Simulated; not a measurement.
Results of a calculation; reference values are marked as such.
Sg1.75+, 104.25 electrons, occupied as 1s(up 1, down 0.25) 2s2 2p6 3s2 3p6 3d10 4s2 4p6 4d10 4f14 5s2 5p6 5d10 5f14 6s2 6p6 6d3 7s2 (fractional occupations, a model configuration).

Code: a radial shooting solver on a logarithmic mesh with Libxc functionals. Model: scalar-relativistic Kohn-Sham, LDA (Slater exchange, Perdew-Wang correlation), spin-polarised, spherical densities, point nucleus; open shells are filled with parallel spins first (spin-orbit coupling, left out, can overturn this in heavy ions).

Energy parts (Ry):
total: -71834.4056
kinetic: 88948.8916
electron-nucleus: -188159.5503
Hartree: 28500.8243
exchange-correlation: -1124.5713

Orbitals (lengths in bohr, moments of r in powers of bohr; <r^-3> diverges for s and p1/2; r(90%) holds 90 % of the orbital's charge):
orbital  occ.  eigenvalue (Ry)       <r^4>  <r^-3>      <r>  r(90%)
1s up       1        -12354.15   8.531e-08       -  0.01077  0.0204
1s down  0.25        -12325.19   8.582e-08       -  0.01079  0.0204
2s up       1        -2462.333  0.00001069       -  0.04511  0.0711
2s down     1        -2458.555  0.00001073       -  0.04516  0.0712
2p up       3        -1915.094  0.00001177   91750  0.04429  0.0728
2p down     3        -1913.527  0.00001181   91360  0.04433  0.0728
3s up       1        -651.6977   0.0003770       -   0.1171   0.173
3s down     1        -650.8165   0.0003783       -   0.1172   0.173
3p up       3        -504.2565   0.0005196   23640   0.1252   0.188
3p down     3        -503.8478   0.0005207   23540   0.1252   0.188
3d up       5        -405.0094   0.0004123    2237   0.1149   0.178
3d down     5        -404.9917   0.0004123    2236   0.1149   0.178
4s up       1        -181.4484    0.007128       -   0.2503   0.358
4s down     1        -181.1934    0.007148       -   0.2505   0.358
4p up       3        -133.5799     0.01096    6707   0.2770   0.399
4p down     3        -133.4597     0.01098    6679   0.2771   0.399
4d up       5        -95.75225     0.01332   594.2   0.2858   0.421
4d down     5        -95.74236     0.01332   594.0   0.2858   0.421
4f up       7        -59.08075     0.01260   138.9   0.2730   0.416
4f down     7        -59.07578     0.01260   138.9   0.2730   0.416
5s up       1        -45.38489      0.1077       -   0.4989   0.702
5s down     1        -45.30178      0.1080       -   0.4993   0.703
5p up       3        -29.63679      0.1908    1846   0.5721   0.811
5p down     3        -29.59520      0.1910    1838   0.5723   0.811
5d up       5        -16.19593      0.3450   140.8   0.6521   0.943
5d down     5        -16.18370      0.3440   140.8   0.6519   0.942
6s up       1         -8.37553       2.227       -    1.060    1.50
6s down     1         -8.30528       2.199       -    1.057    1.49
6p up       3         -4.49492       5.841   317.6    1.333    1.91
6p down     3         -4.39406       5.747   322.0    1.327    1.90
5f up       7         -3.87142       1.252   21.12   0.8382    1.29
5f down     7         -3.84354       1.213   21.27   0.8340    1.28
7s up       1         -1.61758       78.08       -    2.570    3.66
6d up       3         -1.54302       32.39   12.72    1.968    2.95
7s down     1         -1.51639       86.27       -    2.626    3.76
6d down     0         -1.42181       35.27   12.65    1.992    3.01

The highest occupied level is 7s down at -20.631 eV. The density falls to 0.001 e/bohr^3 at r = 4.18 bohr. Summed over all electrons, <r^2> = 65.05 bohr^2, which gives a Langevin (diamagnetic) susceptibility term of -51.5 x 10^-6 cm^3/mol.

Cost: the run behind this took 0.53 s on one thread (processor not recorded).
